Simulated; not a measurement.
The numbers below are computed, except where a source is named.
Ra4+, 84 electrons, occupied as [Hg] 6p4. Level of theory: scalar-relativistic Kohn-Sham, BLYP, spin-polarised, spherical densities, finite nucleus; open shells are filled with parallel spins first (spin-orbit coupling, left out, can overturn this in heavy ions); Fermi nuclear charge, rms radius 5.7211 fm (a radial shooting solver on a logarithmic mesh with Libxc functionals).

Radial electron density D(r) = 4 pi r^2 rho(r):

```
   r/bohr * D(r) (the largest magnitude, 168, reaches the edge; | marks zero)
 0.001602 |          *
 0.002154 |              *
 0.002895 |                    *
 0.003862 |                          *
 0.005192 |                                 *
 0.006981 |                                      *
 0.009385 |                                        *
  0.01262 |                                      *
  0.01683 |                                   *
  0.02263 |                                     *
  0.03042 |                                             *
   0.0409 |                                                      *
  0.05499 |                                                    *
  0.07393 |                                           *
  0.09861 |                                               *
   0.1326 |                                                    *
   0.1782 |                                      *
   0.2396 |                               *
   0.3222 |                                    *
   0.4332 |                        *
   0.5777 |            *
   0.7768 |         *
    1.044 |     *
    1.404 |  *
    1.888 | *
    2.538 |*
    3.385 *
    4.551 *
```

D(r) has 4 maxima, at r = 0.00939, 0.0450, 0.125, 0.315 bohr, and minima at 0.0185, 0.0801, 0.225 bohr, inside which lie 1.85, 10.94, 30.17 electrons.

Timing: the calculation behind this took 0.29 s of wall time on one thread (processor not recorded).
